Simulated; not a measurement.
PBE against PBE0 for Ga(Me)3. Each level is taken at its own relaxed geometries (where no basis is named, def2-TZVP; DFT functionals carry a dispersion term only where D3 is named).

The structure compared is the lowest at PBE0 among those that both levels reach and that pass the checks made (modes over 15 cm⁻¹, clear bonding, no singlet with degenerate open orbitals and, where defined, T1 under 0.022 for singlets or 0.03 for open shells and <S²> within 0.1 of the pure value). Its geometry at PBE0:

```xyz
13

Ga     0.0012    -0.0001    -0.0004
C     -1.3678    -1.4182    -0.1585
H     -1.3867    -1.8084    -1.1809
H     -2.3637    -1.0102     0.0381
H     -1.1957    -2.2529     0.5228
C     -0.1611     1.6531    -1.0730
H      0.7691     1.8568    -1.6110
H     -0.3336     2.5083    -0.4116
H     -0.9787     1.6123    -1.7946
C      1.5301    -0.2349     1.2312
H      2.1888     0.6344     1.2616
H      2.1233    -1.1041     0.9302
H      1.1747    -0.4361     2.2461
```
Charge 0, spin multiplicity 1.

| quantity | PBE | r2SCAN | B3LYP (VWN5) | PBE0 | PBE − PBE0 |
|---|---|---|---|---|---|
| mean C–Ga bond of the singlet (Å) | 1.991 | 1.974 | 1.993 | 1.977 | +0.013 |
| mean C–H bond of the singlet (Å) | 1.100 | 1.093 | 1.093 | 1.093 | +0.007 |
| highest mode of the singlet (cm⁻¹) | 3064 | 3123 | 3108 | 3142 | -78 |
| harmonic zero-point energy of the singlet (kcal/mol) | 64.77 | 66.25 | 66.33 | 66.63 | -1.86 |

Singlets are unrestricted at PBE, r2SCAN, B3LYP (VWN5), PBE0. Only some starts were tried; other isomers or loose complexes may lie lower. Multiplicity 3 is left out (borderline bonding at PBE). Multiplicity 5 is left out (unconverged or unlike at the two levels, or too high above the lowest end found). Modes are matched by rank, not by symmetry. 

PBE0 is itself an approximate functional, so these are differences between two approximations. Differences are taken before rounding.
Bonds are judged by distance (1.2 times the sum of covalent radii, 1.32 for bridging hydrogen, 1.5 where pieces are held stiffly; atoms across a flat four-ring of two O, N, S or halogen bridges, and doubly bridged s-block atoms, are not joined).
